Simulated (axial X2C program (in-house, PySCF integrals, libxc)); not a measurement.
## Which molecule has these constants?

All values come from calculations with an in-house all-electron X2C program for linear molecules (integrals from PySCF), spin-free (one-electron X2C) or two-component (2c: spin–orbit coupling with atomic mean-field Coulomb and Gaunt terms, which also bring small scalar terms), in Dyall basis sets with cores contracted in-house; open shells are unrestricted.

A two-component PBE0 calculation in a Dyall 3-zeta basis gave Re = 4.121 Å, ωe = 79.4 cm⁻¹, De = 0.24 eV, dipole magnitude 0.68 D, Ω = 1/2.

Question: Which molecule is it?
A. NaRa
B. RaH
C. LiRa

Answer: A. The others have RaH 2.319 Å and 1125.2 cm⁻¹ (Ω = 1/2); LiRa 3.863 Å and 158.2 cm⁻¹ (Ω = 1/2).

Each entry is the lowest single determinant of a limited PBE0 search at one distance. De goes to single-determinant-based atoms at the same level (for ions the charge split of lowest energy) and is withheld (n/a) where an atom does not fit its ground term or J level. Main or longest-lived isotopes.

Time and hardware: 3 timed runs behind this (inputs of 2 atoms) took 7 to 13 s of wall time each, on one thread of various AMD EPYC and Arm Neoverse processors. The hosts were shared with other jobs.
